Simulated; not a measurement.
A set of 12 reactions (redistribution), with CCSD(T)/CBS values in kJ/mol:

```tsv
reaction	ΔE
`C[Si](F)(F)[GeH3]` + `BC(C)Cl` → `B[CH](Cl)[GeH3]` + `C[Si](C)(F)F`	-31.8
`C[Si](O)(F)Cl` + `C[S][Cd][NH2]` → `C[Si](N)(O)Cl` + `C[S][Cd][F]`	38.3
`C[CH2][AlH][SeH]` + `CSC#[C][AlH2]` → `CSC#C[SeH]` + `C[CH2][AlH][AlH2]`	247.4
`C[O][GeH]([NH2])[Cl]` + `C[N](C)[Ga]([NH2])[OH]` → `C[O][GeH]([OH])[Cl]` + `C[N](C)[Ga]([NH2])[NH2]`	-3.0
`C[O][Ge]([O]C)([O]C)[Se]C` + `[CH3][Ge]([OH])([F])[Cl]` → `C[Se][Ge]([CH3])([F])[Cl]` + `C[O][Ge]([OH])([O]C)[O]C`	14.3
`N[CH2][Ga]([NH2])[OH]` + `[CH3][GeH]([F])[SH]` → `[CH3][Ga]([NH2])[OH]` + `N[CH2][GeH]([F])[SH]`	-8.5
`C[Si](F)(S)Cl` + `C=[CH][In]([F])[F]` → `C=C[Si](C)(F)Cl` + `[F][In]([F])[SH]`	-33.7
`OC[SiH2]O[SiH3]` + `[NH2][Sc]([Cl])[Cl]` → `N[SiH2]CO` + `[SiH3][O][Sc]([Cl])[Cl]`	-30.8
`[SiH3][CH2][SbH2]` + `CBCF` → `CB[CH2][SbH2]` + `FC[SiH3]`	-10.0
`C[Si](F)(S)Cl` + `OC(F)BCl` → `F[Si](S)(Cl)Cl` + `CBC(O)F`	7.8
`[AlH2][CH2][GeH3]` + `C[Si](O)([AlH2])S` → `C[Si](O)([AlH2])[AlH2]` + `S[CH2][GeH3]`	166.8
`[SiH3]C[SiH2][SeH]` + `C#[C][In]([F])[F]` → `C#C[SiH2]C[SiH3]` + `[F][In]([F])[SeH]`	-60.0
```

Program: an electronic-structure code. Geometries: PBE0-D4/def2-TZVP. ΔE: electronic, gas phase. CCSD(T)/CBS adds triple-zeta CCSD(T) − MP2 to the extrapolated MP2 energy (def2 sets, frozen cores). This one scheme is used for every species. Functionals use def2-TZVPP. B3LYP here is the variant with VWN-RPA as its local correlation; programs differ in this. Elements past krypton have def2 core potentials. For Cd, Ga, Ge, In, Sb, Sc, Se outer-core shells are correlated without core-valence functions, which leaves a few kJ/mol of doubt a bond. Scalar relativity is left out up to krypton. One conformer a species, not always the lowest. Close contacts that the SMILES don't draw, and that count in the energies: Cl···B 2.13 Å in `BC(C)Cl`; S···Al 2.50 Å in `C[Si](O)([AlH2])S`.

Give the mean, mean absolute and largest difference (level minus CCSD(T)/CBS, kJ/mol) for: PBE-D4, r2SCAN-D4, PBE0-D4, ωB97X-V, ωB97M-V, PBE, r2SCAN, B3LYP, MP2/def2-TZVPP, CCSD(T)/def2-TZVPP, HF/def2-QZVPP, MP2/def2-QZVPP, HF/CBS(def2), CCSD/CBS(def2). (Estimate.)

The calculation gave: 
```csv
level,mean,mean absolute,largest
PBE-D4,-1.6,6.6,-27.1
r2SCAN-D4,0.8,3.6,9.8
PBE0-D4,-1.1,4.1,-19.4
ωB97X-V,-0.3,3.1,-11.0
ωB97M-V,1.9,2.8,12.7
PBE,-2.1,7.3,-28.4
r2SCAN,0.7,3.5,9.3
B3LYP,-2.0,5.1,-14.8
MP2/def2-TZVPP,3.5,4.4,13.9
CCSD(T)/def2-TZVPP,1.4,2.7,7.9
HF/def2-QZVPP,-3.3,8.5,-16.4
MP2/def2-QZVPP,2.5,3.7,13.8
HF/CBS(def2),-3.4,8.5,-16.5
CCSD/CBS(def2),-0.8,1.6,-3.4
```

The largest T1 diagnostic in the set is 0.017, for `C#[C][In]([F])[F]` (customary mark 0.02).

CCSD(T)/CBS is a level of theory with its own doubt, and the functionals carry their triple-zeta basis error, so these figures describe this set and don't rank the functionals.

Wall times of runs on species here (5 to 21 atoms): PBE-D4/def2-TZVPP single point (47 runs), 1.1 to 17 s each on 2 to 6 threads, plus one NVIDIA H100 GPU for 6 of the runs; wB97X-V/def2-TZVPP single point (47 runs), 3.4 to 38 s each on 2 to 6 threads, plus one NVIDIA H100 GPU for 6 of the runs; CCSD(T)/def2-QZVPP single point (2 runs), 15 to 27 s each on one NVIDIA H100 GPU, with 2 threads; PBE0-D4/def2-TZVP vibrational analysis (31 runs), 33 s to 4.3 min each on 2 to 4 threads, plus one NVIDIA H100 GPU for 2 of the runs. They ran on various AMD EPYC, Arm Neoverse and Intel Xeon processors (where recorded). Some hosts and some GPUs were shared, so the times are rough. The program was a development build.
